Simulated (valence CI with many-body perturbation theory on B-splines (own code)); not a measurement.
Results of a calculation; reference values are marked as such.
**Level structure of Cn99+**

Level of theory: configuration interaction combined with many-body perturbation theory (CI+MBPT): three valence electrons over a frozen Dirac-Fock core [Ne], a basis of 11 s, 11 p, 10 d, 8 f, 5 g, 2 h functions for each j, with the one-electron correlation potential Σ1, the two-electron term Σ2, the three-electron term Σ3, Breit, model QED; selected CI, second order for the rest, scaled by the run's own slope (own B-spline code, finite nucleus).

No measured spectrum was set against this ion. As an estimate, large intervals hold to a few tenths of a per cent, small ones and those within an open d or f shell to about a per cent. The start configuration was taken from a lighter ion of the sequence.

Levels 1 to 45 of 175, with energies above the lowest level, (3s^2 3p1/2) J=1/2. "Leading %" is the weight of the configuration and term that name the level; weights of strongly mixed levels are sums over their largest components and can fall short, so below about 35 % the name and the second component can differ from the true leading terms, or belong to a minority configuration. In the jj column 3d3/2^4 stands for four electrons in 3d with j = 3/2.

| No. | Configuration | Term | J | E (eV) | Leading % | g | Second component | Leading jj |
| --- | --- | --- | --- | --- | --- | --- | --- | --- |
| 1 | 3s2 3p | 2P° | 1/2 | 0.0 | 100 | 0.612 |  | 3s^2 3p1/2 (100 %) |
| 2 | 3s 3p2 | 4P | 1/2 | 327.6 | 46 | 1.976 | 33 % 3s 3p2 2S | 3s 3p1/2^2 (100 %) |
| 3 | 3s2 3p | 2P° | 3/2 | 3027.9 | 99 | 1.299 |  | 3s^2 3p3/2 (99 %) |
| 4 | 3s 3p2 | 4P | 3/2 | 3296.7 | 84 | 1.562 | 12 % 3s 3p2 2D | 3s 3p1/2 3p3/2 (98 %) |
| 5 | 3s 3p2 | 2D | 5/2 | 3328.9 | 66 | 1.295 | 34 % 3s 3p2 4P | 3s 3p1/2 3p3/2 (100 %) |
| 6 | 3s 3p2 | 2D | 3/2 | 3353.3 | 34 | 0.962 | 32 % 3s2 3d 2D | 3s 3p1/2 3p3/2 (67 %) |
| 7 | 3s 3p2 | 2P | 1/2 | 3380.7 | 67 | 1.299 | 33 % 3s 3p2 4P | 3s 3p1/2 3p3/2 (100 %) |
| 8 | 3s2 3d | 2D | 3/2 | 3438.7 | 65 | 0.832 | 22 % 3s 3p2 2D | 3s^2 3d3/2 (65 %) |
| 9 | 3s 3p 3d | 4F° | 3/2 | 3649.2 | 66 | 0.580 | 18 % 3s 3p 3d 2D° | 3s 3p1/2 3d3/2 (93 %) |
| 10 | 3s 3p 3d | 2F° | 5/2 | 3684.8 | 38 | 0.977 | 36 % 3s 3p 3d 4F° | 3s 3p1/2 3d3/2 (100 %) |
| 11 | 3p3 | 2P° | 3/2 | 3688.0 | 32 | 1.160 | 18 % 3p3 2D° | 3p1/2^2 3p3/2 (64 %) |
| 12 | 3s 3p 3d | 4D° | 1/2 | 3738.2 | 52 | 0.413 | 43 % 3s 3p 3d 2P° | 3s 3p1/2 3d3/2 (100 %) |
| 13 | 3s 3p 3d | 2P° | 3/2 | 3764.1 | 22 | 1.235 | 20 % 3s 3p 3d 4D° | 3s 3p1/2 3d3/2 (71 %) |
| 14 | 3s2 3d | 2D | 5/2 | 3959.6 | 99 | 1.169 |  | 3s^2 3d5/2 (99 %) |
| 15 | 3p2 3d | 2D | 3/2 | 4043.8 | 44 | 0.763 | 32 % 3p2 3d 4F | 3p1/2^2 3d3/2 (99 %) |
| 16 | 3s 3p 3d | 4P° | 5/2 | 4234.4 | 38 | 1.333 | 32 % 3s 3p 3d 4D° | 3s 3p1/2 3d5/2 (100 %) |
| 17 | 3s 3p 3d | 2F° | 7/2 | 4262.0 | 42 | 1.203 | 35 % 3s 3p 3d 4F° | 3s 3p1/2 3d5/2 (100 %) |
| 18 | 3s 3p 3d | 2F° | 5/2 | 4280.8 | 49 | 1.012 | 25 % 3s 3p 3d 2D° | 3s 3p1/2 3d5/2 (100 %) |
| 19 | 3s 3p 3d | 2P° | 3/2 | 4284.8 | 40 | 1.112 | 30 % 3s 3p 3d 2D° | 3s 3p1/2 3d5/2 (99 %) |
| 20 | 3p2 3d | 2D | 5/2 | 4623.3 | 37 | 1.169 | 18 % 3p2 3d 4D | 3p1/2^2 3d5/2 (99 %) |
| 21 | 3s 3p2 | 4P | 5/2 | 6344.2 | 66 | 1.425 | 34 % 3s 3p2 2D | 3s 3p3/2^2 (100 %) |
| 22 | 3s 3p2 | 2S | 1/2 | 6409.4 | 67 | 1.937 | 21 % 3s 3p2 4P | 3s 3p3/2^2 (100 %) |
| 23 | 3s 3p2 | 2P | 3/2 | 6421.0 | 57 | 1.169 | 33 % 3s 3p2 2D | 3s 3p3/2^2 (100 %) |
| 24 | 3p3 | 2D° | 5/2 | 6678.8 | 45 | 1.185 | 22 % 3s 3p 3d 4D° | 3s 3p3/2 3d3/2 (55 %) |
| 25 | 3p3 | 4S° | 3/2 | 6697.7 | 37 | 1.405 | 30 % 3p3 2D° | 3p1/2 3p3/2^2 (67 %) |
| 26 | 3s 3p 3d | 4P° | 1/2 | 6717.1 | 75 | 2.065 | 10 % 3p3 2P° | 3s 3p3/2 3d3/2 (89 %) |
| 27 | 3s 3p 3d | 4D° | 3/2 | 6720.7 | 35 | 1.214 | 19 % 3s 3p 3d 4P° | 3s 3p3/2 3d3/2 (76 %) |
| 28 | 3s 3p 3d | 2F° | 7/2 | 6729.0 | 49 | 1.172 | 42 % 3s 3p 3d 4F° | 3s 3p3/2 3d3/2 (100 %) |
| 29 | 3p3 | 2P° | 1/2 | 6730.1 | 61 | 0.648 | 18 % 3s 3p 3d 2P° | 3p1/2 3p3/2^2 (61 %) |
| 30 | 3p3 | 2D° | 5/2 | 6737.5 | 33 | 1.099 | 24 % 3s 3p 3d 4F° | 3s 3p3/2 3d3/2 (66 %) |
| 31 | 3s 3p 3d | 2D° | 3/2 | 6784.8 | 53 | 1.007 | 16 % 3s 3p 3d 4P° | 3s 3p3/2 3d3/2 (90 %) |
| 32 | 3s 3p 3d | 2F° | 5/2 | 6801.7 | 48 | 0.997 | 21 % 3p3 2D° | 3s 3p3/2 3d3/2 (79 %) |
| 33 | 3s 3p 3d | 2P° | 1/2 | 6818.4 | 49 | 0.607 | 27 % 3p3 2P° | 3s 3p3/2 3d3/2 (72 %) |
| 34 | 3p2 3d | 2F | 5/2 | 7017.3 | 43 | 0.938 | 33 % 3p2 3d 4F | 3p1/2 3p3/2 3d3/2 (87 %) |
| 35 | 3p2 3d | 4F | 3/2 | 7033.9 | 40 | 0.848 | 25 % 3p2 3d 4D | 3p1/2 3p3/2 3d3/2 (96 %) |
| 36 | 3p2 3d | 4D | 1/2 | 7040.5 | 80 | 0.157 | 16 % 3p2 3d 2P | 3p1/2 3p3/2 3d3/2 (100 %) |
| 37 | 3p2 3d | 2G | 7/2 | 7048.0 | 58 | 0.978 | 25 % 3p2 3d 2F | 3p1/2 3p3/2 3d3/2 (100 %) |
| 38 | 3s 3d2 | 4F | 3/2 | 7082.0 | 36 | 0.822 | 15 % 3s 3d2 2D | 3s 3d3/2^2 (54 %) |
| 39 | 3p2 3d | 2D | 5/2 | 7087.3 | 25 | 1.071 | 24 % 3p2 3d 4F | 3p1/2 3p3/2 3d3/2 (73 %) |
| 40 | 3p2 3d | 2P | 1/2 | 7094.9 | 26 | 1.710 | 25 % 3p2 3d 4P | 3p1/2 3p3/2 3d3/2 (72 %) |
| 41 | 3s 3d2 | 4F | 3/2 | 7124.5 | 33 | 0.847 | 25 % 3p2 3d 2D | 3p1/2 3p3/2 3d3/2 (57 %) |
| 42 | 3s 3d2 | 4F | 5/2 | 7149.2 | 23 | 1.041 | 18 % 3s 3d2 2F | 3s 3d3/2^2 (60 %) |
| 43 | 3s 3d2 | 4P | 1/2 | 7179.7 | 35 | 1.949 | 27 % 3s 3d2 2S | 3s 3d3/2^2 (72 %) |
| 44 | 3s 3p 3d | 4F° | 9/2 | 7228.8 | 100 | 1.299 |  | 3s 3p3/2 3d5/2 (100 %) |
| 45 | 3s 3p 3d | 2D° | 5/2 | 7266.2 | 44 | 1.324 | 39 % 3s 3p 3d 4P° | 3s 3p3/2 3d5/2 (100 %) |

The ionisation energy to 3s2 1S_0 of the next ion comes out as 19601 eV. All 175 levels together are meant to be complete up to 11638.8 eV.

The run behind this needed 93 s on one thread of Intel Xeon Platinum 8259CL (Skylake/Cascade Lake). The host was shared with other jobs, which can slow a run.
